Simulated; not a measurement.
Polarisability of the lawrencium ion Lr5+, [Rn] 5f12, at imaginary frequency. Method: scalar-relativistic Kohn-Sham, LDA (Slater exchange, Perdew-Wang correlation), spin-unpolarised, spherical densities, finite nucleus; Fermi nuclear charge, rms radius 5.95 fm (estimated from 0.836 A^(1/3) + 0.57 fm); computed with a radial shooting solver on a logarithmic mesh with Libxc functionals. Response by self-consistent Sternheimer equations with the Hartree and adiabatic LDA kernel, the relativistic mass of each level held fixed and spin-orbit coupling left out.

| w (hartree) | alpha1(iw) (bohr^3) |
|---|---|
| 0.00266 | 3.913 |
| 0.0143 | 3.912 |
| 0.0360 | 3.911 |
| 0.0697 | 3.906 |
| 0.118 | 3.894 |
| 0.186 | 3.868 |
| 0.280 | 3.813 |
| 0.413 | 3.705 |
| 0.605 | 3.503 |
| 0.892 | 3.149 |
| 1.35 | 2.596 |
| 2.12 | 1.865 |
| 3.59 | 1.096 |
| 6.94 | 0.4688 |
| 17.5 | 0.1113 |

Static values: alpha1 = 3.913 bohr^3 (0.5798 angstrom^3; uncoupled 7.725). C6 = 23.82, triple-dipole C9 = 65.54 atomic units. One-pole (London) frequency 4 C6 / (3 alpha1^2) = 2.075 hartree, against 2.730 for minus the highest occupied eigenvalue.

The run behind this took 1.1 s of wall time on one thread (processor not recorded).
